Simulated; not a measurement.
Results of a calculation; reference values are marked as such.
Species: Ce4+. Configuration: [Xe]. Code: a radial shooting solver on a logarithmic mesh with Libxc functionals. Model: Dirac Kohn-Sham, BLYP, spin-unpolarised, spherical densities, point nucleus.

Normalised radial functions P(r) = r R(r) (large component), r in bohr:

r	4p3/2	5p3/2
0.003946	0.0162	0.0067
0.005221	0.0269	0.0111
0.006908	0.0443	0.0183
0.009067	0.0707	0.0293
0.012	0.1121	0.0463
0.01575	0.1705	0.0705
0.02083	0.2527	0.1044
0.02757	0.3550	0.1466
0.03618	0.4595	0.1895
0.04788	0.5372	0.2210
0.06284	0.5265	0.2153
0.08315	0.3573	0.1434
0.11	-0.0038	-0.0078
0.1444	-0.4571	-0.1944
0.1911	-0.7872	-0.3214
0.2508	-0.6807	-0.2550
0.3318	-0.0243	0.0426
0.4391	0.8629	0.3921
0.5763	1.3830	0.4725
0.7625	1.2568	0.1198
1.001	0.7452	-0.4515
1.324	0.2797	-0.8665
1.752	0.0629	-0.8578
2.3	0.0081	-0.5500
3.043	0.0004	-0.2236
3.994	0.0000	-0.0559
5.285	0.0000	-0.0067

4p3/2: eigenvalue -249.07 eV, 2 radial nodes at r = 0.110, 0.334 bohr, <r> = 0.680 bohr, 90 % of the charge inside 0.988 bohr. 5p3/2: eigenvalue -58.810 eV, 3 radial nodes at r = 0.109, 0.321, 0.810 bohr, <r> = 1.67 bohr, 90 % of the charge inside 2.39 bohr.

The calculation behind this took 0.18 s of wall time on one thread (processor not recorded).
